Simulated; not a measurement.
The rutherfordium ion Rf+, configuration [Rn] 5f14 6d1 7s2.

Calculated with a radial shooting solver on a logarithmic mesh with Libxc functionals: Dirac Kohn-Sham, BLYP, spin-unpolarised, spherical densities, point nucleus; open shells fill j = l - 1/2 first.

Energy parts (eV):
part                       energy
total                 -1055267.69
kinetic                1416291.96
electron-nucleus      -2839377.38
Hartree                 384369.38
exchange-correlation    -16551.64

Orbitals (lengths in bohr, moments of r in powers of bohr; r(90%) holds 90 % of the orbital's charge):
orbital  occ.  eigenvalue (eV)   <1/r>      <r^2>      <r>  r(90%)
1s1/2       2        -157804.9   158.3  0.0001798  0.01119  0.0211
2s1/2       2        -30964.61   41.25   0.002595  0.04608  0.0738
2p1/2       2        -29942.29   40.98   0.001733  0.03659  0.0632
2p3/2       4        -22730.18   26.31   0.002888  0.04863  0.0792
3s1/2       2        -8113.567   14.67    0.01696   0.1211   0.180
3p1/2       2        -7655.162   14.52    0.01505   0.1129   0.172
3p3/2       4        -5940.460   10.61    0.02106   0.1344   0.202
3d3/2       4        -5263.566   10.51    0.01555   0.1151   0.179
3d5/2       6        -4946.126   9.847    0.01710   0.1211   0.187
4s1/2       2        -2215.947   6.268    0.07693   0.2607   0.374
4p1/2       2        -2003.528   6.136    0.07566   0.2574   0.374
4p3/2       4        -1529.892   4.801     0.1007   0.2977   0.429
4d3/2       4        -1208.436   4.631    0.09714   0.2904   0.429
4d5/2       6        -1126.786   4.396     0.1046   0.3016   0.444
4f5/2       6        -703.2573   4.168    0.09261   0.2827   0.433
4f7/2       8        -680.0580   4.079    0.09597   0.2880   0.440
5s1/2       2        -530.7193   2.861     0.3083   0.5248   0.740
5p1/2       2        -441.4408   2.740     0.3263   0.5387   0.765
5p3/2       4        -314.3709   2.223     0.4350   0.6223   0.884
5d3/2       4        -187.2543   2.006     0.5147   0.6731   0.976
5d5/2       6        -168.7702   1.909     0.5578   0.7008    1.02
6s1/2       2         -84.9557   1.196      1.456    1.141    1.62
6p1/2       2         -57.3722   1.069      1.784    1.259    1.81
6p3/2       4         -36.8268  0.8430      2.657    1.535    2.23
5f5/2       6         -26.5710   1.427      1.040   0.9292    1.46
5f7/2       8         -23.5881   1.383      1.113   0.9594    1.51
7s1/2       2         -12.3469  0.4149      10.37    3.039    4.40
6d3/2       1          -9.8141  0.5416      6.630    2.372    3.69
6d5/2       0          -8.7280  0.5010      7.691    2.553    3.99
7p1/2       0          -7.6391  0.3317      15.99    3.762    5.52
7p3/2       0          -5.8726  0.2733      23.09    4.529    6.60

The highest occupied level is 6d3/2 at -9.814 eV. The density falls to 0.001 e/bohr^3 at r = 4.56 bohr.

The calculation behind this needed 0.34 s (wall time) on one thread (processor not recorded).
